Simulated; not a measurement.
Species: C₃H₅F, charge 0, singlet. C3H5F ((Z)-1-fluoroprop-1-ene, SMILES C(=C/F)/C).
B3LYP-D3(BJ)/def2-TZVP minimum from the program:
```
C
C 1 1.3207
F 2 1.3535 1 122.32
H 2 1.0811 1 125.85 3 180.00
H 1 1.0838 2 115.76 4 0.00
C 1 1.4947 5 118.41 2 180.00
H 6 1.0885 1 111.49 5 -180.00
H 6 1.0931 7 108.33 1 -122.16
H 6 1.0931 7 108.33 8 -115.67
```

Atomisation energy term by term, kcal/mol (programs: the program). Open shells are spin-unrestricted; no spin-orbit coupling. Correlated methods leave the cores frozen. Rows without X2C or -DK are non-relativistic. CBS(X,Y): correlation extrapolated as X^-3, Hartree-Fock from the larger set. A bracket is a step between two methods taken in the basis named. 'core' is core correlation in cc-pwCVTZ, 'X2C' scalar relativity in cc-pVTZ-DK, both at CCSD(T). For partners of very few electrons the exact lower level stands in for a higher one.

```json
[
 {"term": "Hartree-Fock", "basis": "cc-pVQZ", "kcal/mol": "645.03"},
 {"term": "CCSD correlation", "basis": "CBS(cc-pVTZ,cc-pVQZ)", "kcal/mol": "208.71"},
 {"term": "(T)", "basis": "CBS(cc-pVTZ,cc-pVQZ)", "kcal/mol": "14.24"},
 {"term": "CCSDT(Q) - CCSD(T)", "basis": "cc-pVDZ", "kcal/mol": "0.69"},
 {"term": "core correlation", "basis": "cc-pwCVTZ", "kcal/mol": "3.54"},
 {"term": "scalar relativity", "basis": "X2C, cc-pVTZ-DK", "kcal/mol": "-0.71"},
 {"term": "minus zero-point energy", "basis": "B3LYP-D3(BJ)/def2-TZVP, harmonic", "kcal/mol": "-45.43"},
 {"term": "sum: D0", "basis": "", "kcal/mol": "826.1"}
]
```
